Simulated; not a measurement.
Cost and result for the atomization energy of C2H9NSSi, SMILES `CN(C)[SiH2]S` (14 atoms, 13 bonds).

```tsv
atom	x (Å)	y (Å)	z (Å)
C1	0.6048	-0.2331	-1.4909
N2	-0.0378	0.3465	-0.3350
C3	0.8038	1.2622	0.3966
Si4	-1.3525	-0.4479	0.4143
S5	-0.9294	-2.2741	1.4728
H6	-0.0899	-0.8819	-2.0289
H7	1.4866	-0.8325	-1.2238
H8	0.9305	0.5544	-2.1809
H9	0.2580	1.6924	1.2391
H10	1.1228	2.0881	-0.2505
H11	1.7111	0.7789	0.7880
H12	-1.9495	0.5251	1.3610
H13	-2.2937	-0.9056	-0.6355
H14	-0.2648	-1.6725	2.4736
```

The species carries charge 0 and has multiplicity 1. Geometry: relaxed with PBE0-D4/def2-TZVP. It is one conformer, not always the lowest. Program: an electronic-structure code. All runs use 4 threads of an Arm Neoverse V2 on a shared host. Times are those of one run each, without the atoms' runs, and a repeat can differ threefold. Electronic energies, without spin–orbit coupling; frozen cores. CCSD(T)/CBS adds CCSD(T) − MP2 in def2-TZVPP to the MP2 limit, and its time is that of the two runs behind it. T1 = 0.011. B3LYP takes the VWN-RPA correlation (the form of Gaussian; ORCA's B3LYP/G).

CCSD(T)/CBS is a level of theory with its own doubt, some kJ/mol a heavy atom from the limit and from the frozen cores, so smaller differences don't rank the functionals.

| level | functions | wall time | atomization (kcal/mol) | difference from CCSD(T)/CBS | per bond |
| --- | --- | --- | --- | --- | --- |
| PBE-D4/def2-TZVPP (with forces) | 303 | 3.2 s | 1193.1 | 14.6 | 1.1 |
| PBE0-D4/def2-TZVPP | 303 | 4 s | 1178.6 | 0.1 | 0.0 |
| r2SCAN-D4/def2-TZVPP (with forces) | 303 | 6.5 s | 1177.4 | -1.1 | -0.1 |
| B3LYP-D4/def2-TZVPP (with forces) | 303 | 6.5 s | 1180.2 | 1.7 | 0.1 |
| B2PLYP/def2-TZVPP | 303 | 8 s | 1163.9 | -14.6 | -1.1 |
| ωB97X-V/def2-TZVPP | 303 | 11 s | 1184.7 | 6.2 | 0.5 |
| ωB97M-V/def2-TZVPP (with forces) | 303 | 16 s | 1183.6 | 5.1 | 0.4 |
| MP2/def2-QZVPP | 581 | 34 s | 1173.1 | -5.4 | -0.4 |
| CCSD(T)/def2-TZVPP | 303 | 14 min | 1147.1 | -31.4 | -2.4 |
| CCSD(T)/CBS(def2) | – | 15 min | 1178.5 | 0.0 | 0.0 |

From PBE to PBE0 (25 % exact exchange), in def2-TZVPP and without D4, the atomization energy moves by −13.3 kcal/mol: exact exchange takes away binding that semilocal exchange gives to molecules. In def2-TZVPP, CCSD(T) changes the Hartree–Fock value by +287.8 kcal/mol (the triples alone add +15.2 kcal/mol) and MP2 changes it by +295.2 kcal/mol; breaking electron pairs costs correlation energy, which Hartree–Fock lacks. The D4 term adds +12.4 kcal/mol with B3LYP and +6.6 kcal/mol with PBE0; it sums over pairs of atoms, weighted by their polarisabilities, and B3LYP, whose exchange is more repulsive, gets the larger term.
